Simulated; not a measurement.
```xyz
10

C     0.771   -1.370   -1.042
C    -0.143   -0.514   -0.616
F    -1.212   -0.240   -1.402
Si   -0.145    0.403    1.019
S    -0.035    2.517    0.753
H     0.687   -1.862   -2.005
H     1.629   -1.590   -0.421
H    -1.376    0.038    1.763
H     1.075    0.014    1.763
H    -1.252    2.604    0.189
```

Charge 0, multiplicity 1.

(1) List the B3LYP/def2-TZVPP orbital energies in eV. (Estimate.)

Answers

(1) Computed: Occupied: -2417.96, -1799.77, -672.05, -279.03, -277.18, -215.99, -160.54, -160.47, -160.35, -144.26, -99.60, -99.56, -99.55, -33.47, -21.29, -20.21, -16.73, -15.17, -13.55, -13.11, -12.87, -11.57, -11.28, -9.93, -9.62, -9.19, -7.71, -7.33. Lowest empty: -0.88, 0.03, 0.40, 0.62, 1.19, 1.76, 2.17, 2.40.

B3LYP here is the variant with VWN-RPA as its local correlation; programs differ in this.
